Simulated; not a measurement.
A set of 12 reactions (ligand exchange), with CCSD(T)/CBS values in kJ/mol:

```
                                                                      reaction      ΔE
                            `C[N]([GeH3])BF` + `OBO` → `OBOBF` + `C[NH][GeH3]`    22.7
`[CH3][AlH][CH2][SiH2]F` + `[SiH3][TeH]` → `[CH3][AlH][Te][SiH3]` + `C[SiH2]F`  -119.9
                      `[F][Al]1[SiH2][S]1` + HBr → `[Br][Al]1[SiH2][S]1` + H–F     9.3
                        `N[SiH2][SiH](O)F` + CH₃OH → `CO[SiH](O)F` + `N[SiH3]`  -139.6
                                    `CB1N[SiH2]1` + HCl → `ClB1N[SiH2]1` + CH₄   -77.6
                                 `FC[SiH](F)CCl` + NH₃ → `N[SiH](F)CCl` + `CF`   -85.9
                                              `NCBCl` + HCl → `ClBCl` + CH₃NH₂   -80.0
                     `[BH2][Zn][S][SiH3]` + NH₃ → `[BH2][Zn][NH2]` + `[SiH3]S`    96.3
                     `C[O][GeH]([F])[SeH]` + H₂S → `C[O][GeH]([F])[SH]` + H₂Se    10.5
                      `B[C@@H](F)[C@H](O)F` + `CC(O)F` → `BOC(C)F` + `OC(F)CF`  -144.1
            `[OH][In]([Cl])[O][SiH3]` + NH₃ → `[NH2][In]([Cl])[O][SiH3]` + H₂O     6.6
                   `C=C[SiH2][Si](O)(O)F` + HBr → `C=C[SiH2]Br` + `O[SiH](O)F`  -112.6
```

Calculated with an electronic-structure code (gas phase, PBE0-D4/def2-TZVP geometries, no zero-point term in ΔE). CCSD(T)/CBS is the MP2 limit (def2-TZVPP, def2-QZVPP) plus CCSD(T) − MP2 in def2-TZVPP, frozen cores. This one scheme is used for every species. DFT in def2-TZVPP. B3LYP here is the variant with VWN-RPA as its local correlation; programs differ in this. Elements past krypton have def2 core potentials. For Br, Ge, In, Se, Te outer-core shells are correlated without core-valence functions, which leaves a few kJ/mol of doubt a bond. Scalar relativity is left out up to krypton. One conformer a species, not always the lowest.

Q: Give the mean, mean absolute and largest difference (level minus CCSD(T)/CBS, kJ/mol) for: PBE-D4, r2SCAN-D4, ωB97M-V, B2PLYP, PBE, PBE0, B3LYP, HF/def2-TZVPP, SCS-MP2/def2-TZVPP, CCSD/def2-TZVPP, CCSD(T)/def2-TZVPP, HF/def2-QZVPP, MP2/CBS(def2), CCSD/CBS(def2). (Best estimate.)

A: the program gave:
| level | mean | mean absolute | largest |
| --- | --- | --- | --- |
| PBE-D4 | 5.5 | 7.0 | 29.4 |
| r2SCAN-D4 | 1.1 | 3.2 | 6.5 |
| ωB97M-V | 1.0 | 2.2 | 6.9 |
| B2PLYP | -1.6 | 4.4 | -8.9 |
| PBE | 4.4 | 7.1 | 27.2 |
| PBE0 | 2.0 | 3.4 | 16.2 |
| B3LYP | -0.4 | 5.0 | 12.7 |
| HF/def2-TZVPP | -7.3 | 10.0 | -29.3 |
| SCS-MP2/def2-TZVPP | -3.3 | 4.2 | -11.2 |
| CCSD/def2-TZVPP | -0.4 | 2.4 | -6.0 |
| CCSD(T)/def2-TZVPP | 0.3 | 2.3 | -5.6 |
| HF/def2-QZVPP | -7.5 | 10.5 | -31.5 |
| MP2/CBS(def2) | -3.7 | 4.3 | -12.5 |
| CCSD/CBS(def2) | -0.6 | 1.6 | -4.0 |

The largest T1 diagnostic in the set is 0.016, for `[BH2][Zn][NH2]` (customary mark 0.02).

CCSD(T)/CBS is a level of theory with its own doubt, and the functionals carry their triple-zeta basis error, so these figures describe this set and don't rank the functionals.

Wall-clock times of runs on species here (2 to 14 atoms): PBE-D4/def2-TZVPP single point (44 runs), 0.2 to 11 s each on 2 to 4 threads, plus one NVIDIA H100 GPU for one of the runs; r2SCAN-D4/def2-TZVPP single point (44 runs), 0.45 to 15 s each on 2 to 4 threads, plus one NVIDIA H100 GPU for one of the runs; CCSD(T)/def2-QZVPP single point (14 runs), 0.75 to 87 s each on 2 to 4 threads, plus one NVIDIA H100 GPU for 3 of the runs; wB97M-V/def2-TZVPP single point (44 runs), 0.55 to 25 s each on 2 to 4 threads, plus one NVIDIA H100 GPU for one of the runs; PBE0-D4/def2-TZVP relaxation (44 runs), 0.6 s to 3.7 min each on 2 to 4 threads, plus one NVIDIA H100 GPU for 3 of the runs; PBE0-D4/def2-TZVP vibrational analysis (34 runs), 0.8 s to 4.5 min each on 2 to 4 threads. They ran on various AMD EPYC, Arm Neoverse and Intel Xeon processors (where recorded). Some hosts and some GPUs were shared, and the program was a development build.
